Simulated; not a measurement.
Reactions of `CC(F)=CO`.

Isolated molecules relaxed with PBE0-D4/def2-TZVP; ΔE leaves out vibrations. CCSD(T)/CBS is the MP2 limit (def2-TZVPP, def2-QZVPP) plus CCSD(T) − MP2 in def2-TZVPP, frozen cores. This one scheme is used for every species. Double bonds are as drawn, so ΔE can hold a change between cis and trans. DFT in def2-TZVPP. One conformer a species, not always the lowest.

| reaction | CCSD(T)/CBS(def2) (kJ/mol) |
| --- | --- |
| `C/C(F)=C\O` + `FB(F)S` → `CSB(F)F` + `O/C=C\F` | 13 |
| `C/C(F)=C\O` + H–F → `C/C(F)=C\F` + H₂O | ? |
| `C/C(F)=C\O` + `BC` → `CB/C(F)=C\O` + CH₄ | -72 |
| `C/C(F)=C\O` + `OB(S)S` → `COB(S)S` + `O/C=C\F` | 53 |

Question: Fill in the missing values. (An estimate is asked.)

Answer: The calculation gave: `C/C(F)=C\O` + H–F → `C/C(F)=C\F` + H₂O: +9.7 kJ/mol.

Largest T1 diagnostic: 0.013, for `OB(S)S`.

Wall times of runs on species here: PBE0-D4/def2-TZVP vibrational analysis (8 runs), 0.8 s to 1.8 min each. They ran on 2 threads of AMD EPYC 7R13 or Arm Neoverse V1 (where recorded), plus one NVIDIA H100 GPU for one of the runs. Some shared hosts and GPUs; development build.
